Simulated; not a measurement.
At III, 83 electrons, occupied as [Xe] 4f14 5d10 6s1.5 6p3 7s0.5 (fractional occupations, a model configuration).

All-electron calculation, scalar-relativistic Kohn-Sham, revPBE, spin-polarised, spherical densities, point nucleus; open shells are filled with parallel spins first (spin-orbit coupling, left out, can overturn this in heavy ions). Program: a radial shooting solver on a logarithmic mesh with Libxc functionals.

Energy parts (Ry):
total: -45733.8318
kinetic: 52287.3734
electron-nucleus: -114502.1515
Hartree: 17302.8721
exchange-correlation: -821.9258

Orbitals (lengths in bohr, moments of r in powers of bohr; r(max) is where P^2 peaks; r(90%) holds 90 % of the orbital's charge):
orbital,occ.,eigenvalue (Ry),<r>,r(max),<r^2>,r(90%)
1s up,1,-7053.602,0.01527,0.009290,0.0003247,0.0281
1s down,1,-7053.595,0.01527,0.009290,0.0003247,0.0281
2s up,1,-1280.055,0.06427,0.05429,0.004905,0.100
2s down,1,-1280.052,0.06427,0.05429,0.004905,0.100
2p up,3,-1088.455,0.05883,0.04556,0.004237,0.0961
2p down,3,-1088.450,0.05883,0.04556,0.004237,0.0961
3s up,1,-313.5421,0.1658,0.1532,0.03148,0.243
3s down,1,-313.5380,0.1658,0.1532,0.03148,0.243
3p up,3,-259.2059,0.1685,0.1542,0.03294,0.252
3p down,3,-259.2013,0.1685,0.1542,0.03294,0.252
3d up,5,-206.4513,0.1528,0.1257,0.02731,0.237
3d down,5,-206.4472,0.1528,0.1257,0.02731,0.237
4s up,1,-75.08871,0.3632,0.3433,0.1488,0.520
4s down,1,-75.08191,0.3632,0.3433,0.1488,0.520
4p up,3,-57.30154,0.3884,0.3636,0.1713,0.562
4p down,3,-57.29417,0.3884,0.3636,0.1713,0.562
4d up,5,-37.53386,0.4064,0.3684,0.1903,0.603
4d down,5,-37.52544,0.4063,0.3684,0.1903,0.603
4f up,7,-15.90882,0.4177,0.3276,0.2071,0.657
4f down,7,-15.89945,0.4176,0.3276,0.2070,0.657
5s up,1,-15.32105,0.7885,0.7359,0.6955,1.12
5s down,1,-15.30245,0.7884,0.7361,0.6952,1.12
5p up,3,-10.19741,0.8950,0.8196,0.9011,1.28
5p down,3,-10.17775,0.8936,0.8199,0.8975,1.28
5d up,5,-4.52165,1.120,0.9646,1.438,1.66
5d down,5,-4.47297,1.107,0.9628,1.402,1.64
6s up,1,-2.96951,1.872,1.693,3.910,2.67
6s down,0.5,-2.76237,1.856,1.667,3.859,2.66
6p up,3,-1.90606,2.297,2.050,5.904,3.30
6p down,0,-1.68177,2.326,2.042,6.087,3.37
7s up,0.5,-0.90984,4.238,3.930,20.02,6.01

The highest occupied level is 7s up at -12.379 eV. The configuration is held as typed, so some empty levels lie below it. Summed over all electrons, <r^2> = 61.25 bohr^2, which gives a Langevin (diamagnetic) susceptibility term of -48.5 x 10^-6 cm^3/mol. Spin moment in Bohr magnetons: 4.

The calculation behind this needed 0.36 s of wall time on one thread (processor not recorded).
